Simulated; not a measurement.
Results of a calculation; reference values are marked as such.
Species: Th. Configuration: [Rn] 6d3 7s1 (not the ground configuration). Code: a radial shooting solver on a logarithmic mesh with Libxc functionals. Model: Dirac Kohn-Sham, PBEsol, spin-unpolarised, spherical densities, point nucleus; open shells fill j = l - 1/2 first.

Unscreened Slater integrals over Kohn-Sham orbitals (hartree). Large and small components are both included. Empty in this configuration: 6d5/2.

\begin{tabular}{lr}
integral & value \\ \hline
F0(6d3/2,6d3/2) & 0.28456 \\
F2(6d3/2,6d3/2) & 0.14529 \\
F0(6d3/2,7s1/2) & 0.23959 \\
G2(6d3/2,7s1/2) & 0.091084 \\
F0(6d3/2,6p3/2) & 0.34136 \\
F2(6d3/2,6p3/2) & 0.15629 \\
G1(6d3/2,6p3/2) & 0.17152 \\
G3(6d3/2,6p3/2) & 0.10634 \\
F0(6d3/2,6p1/2) & 0.35072 \\
G1(6d3/2,6p1/2) & 0.13440 \\
F0(6d3/2,6d5/2) & 0.27568 \\
F2(6d3/2,6d5/2) & 0.14004 \\
G2(6d3/2,6d5/2) & 0.13972 \\
G4(6d3/2,6d5/2) & 0.091156 \\
F0(7s1/2,7s1/2) & 0.21608 \\
F0(7s1/2,6p3/2) & 0.26549 \\
G1(7s1/2,6p3/2) & 0.028902 \\
F0(7s1/2,6p1/2) & 0.26930 \\
G1(7s1/2,6p1/2) & 0.017507 \\
F0(7s1/2,6d5/2) & 0.23475 \\
G2(7s1/2,6d5/2) & 0.095966 \\
F0(6p3/2,6p3/2) & 0.45935 \\
F2(6p3/2,6p3/2) & 0.25045 \\
F0(6p3/2,6p1/2) & 0.48642 \\
G2(6p3/2,6p1/2) & 0.25198 \\
F0(6p3/2,6d5/2) & 0.32614 \\
F2(6p3/2,6d5/2) & 0.14333 \\
G1(6p3/2,6d5/2) & 0.14978 \\
G3(6p3/2,6d5/2) & 0.093059 \\
F0(6p1/2,6p1/2) & 0.52109 \\
F0(6p1/2,6d5/2) & 0.33410 \\
G3(6p1/2,6d5/2) & 0.071932 \\
F0(6d5/2,6d5/2) & 0.26759 \\
F2(6d5/2,6d5/2) & 0.13582 \\
F4(6d5/2,6d5/2) & 0.088440 \\
\end{tabular}

Timing: the calculation behind this took 0.19 s of wall time on one thread (processor not recorded).
